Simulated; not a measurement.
Relaxation path of [digermane]+ (intended: bonds 1 Ge–Ge, 6 Ge–H) (flat 2D drawing taken as the geometry). Calculation: B3LYP (VWN5)/def2-TZVP, unrestricted as run.

```xyz
8

Ge    -1.1801     0.0001     0.0000
Ge     1.1801     0.0001     0.0000
H     -2.6791     0.0001     0.0000
H     -1.1801     1.4972     0.0000
H     -1.1801    -1.4983     0.0000
H      2.6792     0.0001     0.0000
H      1.1801    -1.4978     0.0000
H      1.1801     1.4985     0.0000
```
Charge +1, spin multiplicity 2.

Energy above the end point at the optimiser's evaluations (trial steps that it rejected included):

```
evaluation | kcal/mol
        1 | ############################## 96.47
        3 | ########## 33.16
        5 | ### 9.69
        7 | ### 8.22
        8 | ### 8.04
       10 | ## 7.51
       12 | ## 6.60
       14 | ## 5.55
       16 | # 4.59
       18 | # 3.77
       19 | # 3.40
       21 | # 2.76
       23 | # 2.21
       25 | # 1.74
       27 |  1.33
       29 |  0.97
       30 |  0.81
       32 |  0.51
       34 |  0.24
       36 |  0.00
```

Distances along the way (Å):

```csv
evaluation,H4–H8,Ge1–Ge2
1,2.36,2.36
8,2.77,4.33
15,5.29,6.86
22,7.97,9.55
29,10.65,12.25
36,13.33,14.95
```

Outcome: it ends as separated GeH3 + GeH3 (closest contact H4···H8 13.3 Å, total charge +1); not tested (no Hessian) (C2v). Both pieces stay planar, as drawn, and are alike, and the dipole is zero: each carries half the charge. This is B3LYP's delocalisation (self-interaction) error; the real fragments are GeH3+ and a neutral GeH3 radical. The slow fall in energy at long range is the repulsion of the two half charges, and the end point is only where the forces dropped below the threshold, so its energy is no dissociation limit. Distances between the pieces and their soft modes are only loosely converged. Another start of this set ends 17.3 kcal/mol lower at this level (the intended structure, bonds 1 Ge–Ge, 6 Ge–H; D3d). <S²> = 0.75.
